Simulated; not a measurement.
Question: Pu80+, configuration [Ne] 3s2 3p2. Calculated with a radial shooting solver on a logarithmic mesh with Libxc functionals: Dirac Kohn-Sham, LDA (Slater exchange, Perdew-Wang correlation), spin-unpolarised, spherical densities, finite nucleus; open shells are shared between the two j in proportion to 2j + 1; Fermi nuclear charge, rms radius 5.8948 fm.

Spin-orbit splittings of the eigenvalues, e(l+1/2) - e(l-1/2), with zeta = 2 splitting/(2l+1) and mean radii in bohr:

| shell | occ. | splitting (eV) | zeta (eV) | <r> j=l-1/2 | <r> j=l+1/2 |
|---|---|---|---|---|---|
| 2p | 6 | ? | ? | 0.04363 | 0.05381 |
| 3p | 2 | 1194 | 795.7 | 0.1236 | 0.1388 |

Estimate the 2p splitting.

Answer: 4359 eV (zeta = 2906 eV).

Timing: the run behind this took 0.05 s on one thread (processor not recorded).
